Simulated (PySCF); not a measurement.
Structure problem from calculated spectra and properties.

Formula: C3H14OSi3.

| Property | Result |
| --- | --- |
| Triplet | lowest triplet excitation (Tamm–Dancoff): 5.71 eV [TDA wB97X-D/def2-SVPD] |
| Polarisability | 122.4 au [wB97X-D/def2-SVPD] |
| 1H NMR | chemical shifts (computed TMS as zero) by class: 4.81 (2 H), 4.16 (2 H), 3.29 (3 H), 1.00 (6 H), 0.29 (1 H) ppm [GIAO HF/pcSseg-1] |
| Rotational structure | rotational constants A, B, C: 1.956, 0.813, 0.669 GHz [PBE0-D3(BJ)/def2-SVP] |
| Valence photoelectron | vertical ionisation energy: 9.55 eV [ΔSCF wB97X-D/def2-SVPD] |
| Dipole | 0.90 D [wB97X-D/def2-SVPD] |
| 13C NMR | chemical shifts (computed TMS as zero) by class: 15.8 (2 C), 10.2 (1 C) ppm [GIAO HF/pcSseg-1] |
| UV, strongest line | among the 10 lowest singlet transitions: S6 at 7.72 eV (161 nm, f = 0.157) [TDDFT wB97X-D/def2-SVPD] |
| XPS | Si2p3/2 106.5, Si2p3/2 107.0, Si2p3/2 107.1, C1s 290.1, C1s 290.5 (×2), O1s 537.5, Si1s 1846.2, Si1s 1846.9, Si1s 1847.0 eV [ΔSCF SCAN, pcX-2 on the ionised atom, pcseg-1 elsewhere, spin-free X2C, 2p3/2 from a spin–orbit splitting computed afterwards within the 2p shell] |
| NMR, other nuclei | isotropic shieldings of nuclei other than C and H, by class: 342 (1 O), 407 (1 Si), 424 (1 Si), 487 (1 Si) ppm [GIAO HF/pcSseg-1] |

Electronic properties: PySCF, gas phase, density fitting. Levels stand in brackets. The structure is a single PBE0-D3(BJ)/def2-SVP conformer in the gas phase; no vibrational or solvent corrections. Each NMR value is the plain mean over a class of atoms that symmetry, rotation or inversion makes alike.

Question: What is the compound? Reason from the data.

Answer: Numbering: `[CH3:1][CH:2]([CH3:3])[SiH2:4][O:5][SiH2:6][SiH3:7]`. Its formula, C3H14OSi3, gives 0 degrees of unsaturation, so no ring and no π bond. 3 carbons fall into 2 classes; from least to most shielded: methyl carbon [C1/C3] (15.8 ppm, 2 C, up to 2.8 ppm apart in this geometry), sp3 carbon bound to silicon [C2] (10.2 ppm). Hydrogen classes from least to most shielded: 2 H on an oxygen-bound silicon, Si6 (4.81 ppm), 2 H on an oxygen-bound silicon, Si4 (4.16 ppm), 3 H on an SiH3 silicon, Si7 (3.29 ppm), 6 H on 2 methyl carbons, C1/C3 (1.00 ppm, a mean of values up to 0.8 ppm apart in this geometry), 1 H on an sp3 carbon bound to silicon, C2 (0.29 ppm). The other shieldings belong to: 342 ppm, siloxane oxygen [O5]; 407 ppm, oxygen-bound silicon [Si4]; 424 ppm, oxygen-bound silicon [Si6]; 487 ppm, SiH3 silicon [Si7]. The core levels belong to: Si2p3/2 106.5 eV, SiH3 silicon [Si7]; Si2p3/2 107.0 eV, oxygen-bound silicon [Si4]; Si2p3/2 107.1 eV, oxygen-bound silicon [Si6]; C1s 290.1 eV, sp3 carbon bound to silicon [C2]; C1s 290.5 eV, methyl carbon [C1/C3]; O1s 537.5 eV, siloxane oxygen [O5]; Si1s 1846.2 eV, SiH3 silicon [Si7]; Si1s 1846.9 eV, oxygen-bound silicon [Si4]; Si1s 1847.0 eV, oxygen-bound silicon [Si6]. One atom of each topological class was ionised and stands for its class. The first electron is taken from the HOMO, whose largest Löwdin shares are 0.19 on the siloxane oxygen, 0.17 on the SiH3 silicon, 0.15 on an oxygen-bound silicon and 0.13 on the sp3 carbon bound to silicon. The optimised geometry has point group C1 and is an asymmetric top. Structure: `CC([SiH2]O[SiH2][SiH3])C`. Computed isomers that give other values at the same levels: `CCC[SiH2]O[SiH2][SiH3]` (core binding energies: Si2p3/2 106.5, Si2p3/2 107.1, Si2p3/2 107.1, C1s 290.1, C1s 290.6, C1s 290.7, O1s 537.5, Si1s 1846.1, Si1s 1847.0, Si1s 1847.0 eV); `CC[Si@@H](C)O[SiH2][SiH3]` (core binding energies: Si2p3/2 106.4, Si2p3/2 106.7, Si2p3/2 107.0, C1s 290.0, C1s 290.1, C1s 290.7, O1s 537.4, Si1s 1846.1, Si1s 1846.7, Si1s 1846.9 eV); `CCOC([SiH3])([SiH3])[SiH3]` (rotational constant A: 1.501 GHz; this holds for the one conformer computed). The assignments are read from this structure; whether some other isomer fits the data as well wasn't checked.

Shape of the structure used: `[CH3:1][CH:2]([CH3:3])[SiH2:4][O:5][SiH2:6][SiH3:7]`: C1–C2–Si4–O5 -53°, C2–Si4–O5–Si6 -72°, Si4–O5–Si6–Si7 44°.

Run times: 7 timed runs behind this (inputs of 21 atoms) took 37 s to 15 min of wall time each (median 4.5 min), on one thread of various Arm Neoverse and Intel Xeon processors. Among them: HF/pcSseg-1 NMR shielding, 37 s; PBE0-D3(BJ)/def2-SVP geometry optimisation (2 runs), 4.4 to 15 min each; TDDFT wB97X-D/def2-SVPD, 13 min. Each time covers all that its run computed. The hosts were shared with other jobs, which can slow a run.
